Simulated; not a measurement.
Values are calculated unless marked as measured or tabulated.
Question: These are the eigenvalues of the occupied orbitals of an atom or ion with whole-number occupations (hartree). Level of theory: scalar-relativistic Kohn-Sham, LB94 model potential, spin-polarised, spherical densities, finite nucleus; Fermi nuclear charge, rms radius of each element as measured or else 0.836 A^(1/3) + 0.57 fm (a radial shooting solver on a logarithmic mesh with Libxc functionals).

1s down: -3938.198
1s up: -3938.190
2s down: -883.2132
2s up: -883.2044
2p down: -778.5251
2p up: -778.5129
3s up: -344.2665
3s down: -343.9259
3p up: -314.1282
3p down: -313.7948
3d up: -290.7677

Which element is it, and in what charge state? The configuration may be excited. Open shells, if any, are filled with parallel spins first.

Answer: Z = 87, francium, charge +68: Fr68+ in [Ar] 3d1. The list shows which subshells hold electrons but not how many an open one holds; the 1s level, -3938.2 hartree, gives Z - s = 88.7 by -(Z - s)^2/2, which with screening and relativity narrows Z to a few neighbours, and the depths of the outer levels then fix element, charge and occupations together.

Time and hardware: the calculation behind this took 0.24 s on one thread (processor not recorded).
